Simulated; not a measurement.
Species: O4+. Configuration: [He] 2s1 2p1 (not the ground configuration).

Calculated with a radial shooting solver on a logarithmic mesh with Libxc functionals: non-relativistic Kohn-Sham, BLYP, spin-polarised, spherical densities, point nucleus; open shells are filled with parallel spins first.

Energy parts (hartree):
part                      energy
total                  -68.02874
kinetic                 67.95704
electron-nucleus      -146.95564
Hartree                 17.18176
exchange-correlation    -6.21191

Orbitals (lengths in bohr, moments of r in powers of bohr):
\begin{tabular}{lrrr}
orbital & occ. & eigenvalue (hartree) & <1/r> \\ \hline
1s up & 1 & -22.74364 & 7.645 \\
1s down & 1 & -22.65179 & 7.651 \\
2s up & 1 & -3.82690 & 1.578 \\
2p up & 1 & -3.33127 & 1.496 \\
3s up & 0 & -1.34439 & 0.6127 \\
\end{tabular}

The highest occupied level is 2p up at -90.648 eV. The density falls to 0.001 e/bohr^3 at r = 2.12 bohr. The spin density at the nucleus is 12.40 e/bohr^3 (1s -0.15, 2s 12.54), a Fermi contact field of 650 T.

Cost: the run behind this needed 0.06 s of wall time on one thread (processor not recorded).
